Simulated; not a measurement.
The numbers below are computed, except where a source is named.
Problem. Rg, 111 electrons, occupied as [Rn] 5f14 6d10 7s1 (a chosen configuration; the ground configuration is not known). Level of theory: Dirac Kohn-Sham, PBE, spin-unpolarised, spherical densities, finite nucleus; Fermi nuclear charge, rms radius 6.05 fm (estimated from 0.836 A^(1/3) + 0.57 fm) (a radial shooting solver on a logarithmic mesh with Libxc functionals). Some entries of the table are withheld. Estimate them.

| orbital | occ. | eigenvalue (hartree) | <1/r> (bohr^-1) |
|---|---|---|---|
| 1s1/2 | 2 | -6861.540 | 181.6 |
| 2s1/2 | 2 | -1387.463 | 48.51 |
| 2p1/2 | 2 | (1) | (2) |
| 2p3/2 | 4 | (3) | (4) |
| 3s1/2 | 2 | -370.4166 | 17.03 |
| 3p1/2 | 2 | -352.9378 | 17.09 |
| 3p3/2 | 4 | -261.6650 | 11.58 |
| 3d3/2 | 4 | -233.9985 | 11.48 |
| 3d5/2 | 6 | -218.2159 | 10.64 |
| 4s1/2 | 2 | -104.9370 | 7.246 |
| 4p1/2 | 2 | -96.36407 | 7.176 |
| 4p3/2 | 4 | -70.47402 | 5.303 |
| 4d3/2 | 4 | -57.06468 | 5.135 |
| 4d5/2 | 6 | -52.84035 | 4.837 |
| 4f5/2 | 6 | -35.23169 | 4.622 |
| 4f7/2 | 8 | -33.99427 | 4.511 |
| 5s1/2 | 2 | -26.71470 | 3.340 |
| 5p1/2 | 2 | -22.89909 | 3.240 |
| 5p3/2 | 4 | -15.55853 | 2.514 |
| 5d3/2 | 4 | -9.98304 | 2.309 |
| 5d5/2 | 6 | -8.93779 | 2.186 |
| 6s1/2 | 2 | -4.58390 | 1.470 |
| 6p1/2 | 2 | -3.23665 | 1.356 |
| 5f5/2 | 6 | -2.40765 | 1.801 |
| 5f7/2 | 8 | -2.19366 | 1.753 |
| 6p3/2 | 4 | -1.76970 | 1.037 |
| 7s1/2 | 1 | -0.30836 | 0.4980 |
| 6d3/2 | 4 | -0.30021 | 0.7435 |
| 6d5/2 | 6 | -0.20012 | 0.6744 |

Solution. 
(1) 2p1/2 eigenvalue (hartree): -1352.162
(2) 2p1/2 <1/r> (bohr^-1): 49.16
(3) 2p3/2 eigenvalue (hartree): -973.6840
(4) 2p3/2 <1/r> (bohr^-1): 28.44

The run behind this needed 0.2 s of wall time on one thread (processor not recorded).
